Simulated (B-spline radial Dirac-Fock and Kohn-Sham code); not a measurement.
**Core-level shifts of californium with charge state**

Calculated with an atomic code on a B-spline grid, using relaxed Dirac-Fock hole states (ΔSCF) with Breit and QED corrections and a finite nucleus. Each ion is free and in its tabulated ground configuration. Correlation and solid-state effects are left out.

Reference: Cf⁴¹⁺, [Kr] 4d10 4f11, with 2p3/2 21484.9 eV, 3s 8308.6 eV, 3d5/2 5791.0 eV, 4d3/2 2424.6 eV, 4d5/2 2358.9 eV, Kα1 (K-L3) 115053.7 eV, Kβ1 (K-M3) 129878.1 eV, Lα1 (L3-M5) 15693.9 eV. Shifts from it, in eV (a dash: the subshell is empty, belongs to an open shell averaged over j, or its hole state is left out as unreliable):

| ion | configuration | 2p3/2 | 3s | 3d5/2 | 4d3/2 | 4d5/2 | Kα1 | Kβ1 | Lα1 |
| --- | --- | --- | --- | --- | --- | --- | --- | --- | --- |
| Cf⁴²⁺ | [Kr] 4d10 4f10 | +88.7 | +88.5 | +88.1 | +71.9 | +71.0 | -1.85 | -0.83 | +0.60 |
| Cf⁴³⁺ | [Kr] 4d10 4f9 | +178.8 | +178.4 | +177.5 | +144.6 | +142.8 | -3.74 | -1.54 | +1.32 |
| Cf⁴⁴⁺ | [Kr] 4d10 4f8 | +270.4 | +269.6 | +268.3 | +218.3 | +215.5 | -5.69 | -2.14 | +2.16 |
| Cf⁴⁵⁺ | [Kr] 4d10 4f7 | +363.5 | +362.2 | +360.4 | +292.7 | +289.1 | -7.68 | -2.60 | +3.14 |
| Cf⁴⁶⁺ | [Kr] 4d10 4f6 | +458.1 | +456.1 | +453.8 | +368.1 | +363.5 | -9.71 | -2.93 | +4.25 |

Over this range L3 (2p3/2) moves by +458.1 eV and Kα1 by -9.7 eV: a line is a difference of two levels that shift in the same direction.
